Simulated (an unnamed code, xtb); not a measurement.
One start relaxed at several levels (xtb for GFN2-xTB, else the unnamed code in def2-TZVP; the unnamed code runs unrestricted): Ti(OH)4 (intended: bonds 4 H–O, 4 O–Ti), every atom displaced at random, sigma 0.30 A.

```xyz
9

Ti    -0.1308     0.0863     0.3770
O     -0.0247     0.5198    -1.6660
H      0.1890     1.1863    -2.8957
O      0.5038     1.1959     1.0143
H     -0.2422     2.5470     1.5586
O     -1.3478    -0.8379     0.8629
H     -1.9024    -1.8216    -0.1142
O      0.9758    -1.4574     0.2244
H      1.9793    -1.4184     0.6387
```
Charge 0, spin multiplicity 3.

Bonds are judged by distance (1.2 times the sum of covalent radii, 1.32 for bridging hydrogen, 1.5 where pieces are held stiffly; atoms across a flat four-ring of two O, N, S or halogen bridges, and doubly bridged s-block atoms, are not joined).

The multiplicity alone is fixed; the levels may sit in different spatial states.

```json
[
 {"level": "GFN2-xTB", "first stationary point": "minimum", "lowering from it (kcal/mol)": "0.0", "final structure": "lost O–H; formed Ti–H (bonds: 3 H–O, 1 H–Ti, 4 O–Ti)", "point group": "C1", "O–Ti bonds (Å)": "1.717 to 1.851", "O–H bonds (Å)": "0.959 to 0.964", "lowest mode (cm⁻¹)": "80", "rough cost (core-s, shared machine)": "-"},
 {"level": "PBE", "first stationary point": "minimum of the loosely bound pieces", "lowering from it (kcal/mol)": "0.0", "final structure": "complex of H3O4Ti + H (closest contact H···H 2.2 Å)", "point group": "C1", "O–Ti bonds (Å)": "1.792 to 1.852", "O–H bonds (Å)": "0.969 to 0.975", "lowest mode (cm⁻¹)": "35", "rough cost (core-s, shared machine)": "1000"},
 {"level": "PBE0", "first stationary point": "very flat minimum (lowest mode 7i cm⁻¹; its symmetry is not resolved)", "lowering from it (kcal/mol)": "0.0", "final structure": "…", "point group": "C1", "O–Ti bonds (Å)": "…", "O–H bonds (Å)": "…", "lowest mode (cm⁻¹)": "7i", "rough cost (core-s, shared machine)": "2000"}
]
```

Task: Estimate the withheld PBE0 entries.

Result: 
- PBE0, final structure: separated H3O4Ti + H (closest contact O···H 3.4 Å)
- PBE0, O–Ti bonds (Å): 1.793 to 1.834
- PBE0, O–H bonds (Å): 0.957 to 0.958

The multiplicity was held at 3; other spin states were not compared, and one may lie lower.
GFN2-xTB: Another start of this set ends 6.55 kcal/mol lower at this level (the intended structure, bonds 4 H–O, 4 O–Ti; C2).
GFN2-xTB: This xTB method has no spin polarisation; the multiplicity only sets the occupations.
PBE: Another start of this set ends 31.3 kcal/mol lower at this level (the intended structure, bonds 4 H–O, 4 O–Ti; C1).
PBE, PBE0: At the end point <S²> = 2.01.
PBE, PBE0: Which piece holds the spin is not read from the run.
PBE, PBE0: Distances between the pieces and their soft modes are only loosely converged.
PBE0: Another start of this set ends 39.1 kcal/mol lower at this level (the intended structure, bonds 4 H–O, 4 O–Ti; C1).
